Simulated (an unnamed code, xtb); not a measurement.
One start, two levels: S2Si3, start arrangement: trapezoid, atoms in the order Si-Si-S-Si-S.

```xyz
5

Si     0.8613    -1.7880     1.3127
Si    -1.0547    -0.6246     1.0661
S      0.7427    -0.1347    -0.2048
Si    -1.1733     1.0288    -0.4516
S      0.6241     1.5185    -1.7224
```
Charge 0, spin multiplicity 1.

With GFN2-xTB (xtb) the first stationary point (minimum) lies 55.3 kcal/mol below the start; the atoms rearrange to a network that is planar, 5 bonds (2 S with 2 neighbours, 3 Si with 2 neighbours); point group C2v.

Problem. What does PBE-D3(BJ)/def2-TZVP, restricted as run in the unnamed code give from the same start?

Solution. A different structure: the first stationary point (minimum) lies 96.1 kcal/mol below the start; the atoms rearrange to a network that is three-dimensional, 6 bonds (2 S with 2 neighbours, 2 Si with 2 neighbours, 1 Si with 4 neighbours); point group C2.
Bonds (Å): Si1–Si2 2.337, Si1–S3 2.127, Si2–S3 2.258, Si2–Si4 2.336, Si2–S5 2.258, Si4–S5 2.127; angles (°): Si2–Si1–S3 60.6, Si1–Si2–S3 55.1, Si1–Si2–Si4 162.2, Si1–Si2–S5 113.1, S3–Si2–Si4 112.9, S3–Si2–S5 108.1, Si4–Si2–S5 55.1, Si1–S3–Si2 64.3, Si2–Si4–S5 60.6, Si2–S5–Si4 64.3. The multiplicity was held at 1; other spin states were not compared, and one may lie lower.
PBE-D3(BJ): Another start of this set ends 19.9 kcal/mol lower at this level (three-dimensional; C2v).
PBE-D3(BJ): The run left the plane of its flat start without a push: numerical noise or an electronic solution of lower symmetry broke it. Bonds are judged by distance (1.2 times the sum of covalent radii, 1.32 for bridging hydrogen, 1.5 where pieces are held stiffly; atoms across a flat four-ring of two O, N, S or halogen bridges, and doubly bridged s-block atoms, are not joined).
